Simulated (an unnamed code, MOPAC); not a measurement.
Species: BaCl (charge 0, doublet). SMILES: [Cl][Ba]
Geometry: optimised at B3LYP-D3(BJ)/def2-TZVP (unnamed code).

Unscaled harmonic wavenumbers (cm⁻¹) in rising order, each level at its own minimum reached from this structure; the order of modes can differ between levels, and a negative number is imaginary. B3LYP-D3(BJ)/def2-TZVP (unnamed code): 273.

PM6 (MOPAC): 208. Zero-point energy 0.3 against 0.4 kcal/mol.

B3LYP/6-31G* with LANL2DZ past Ar (unnamed code): 224. Zero-point energy 0.3 against 0.4 kcal/mol.
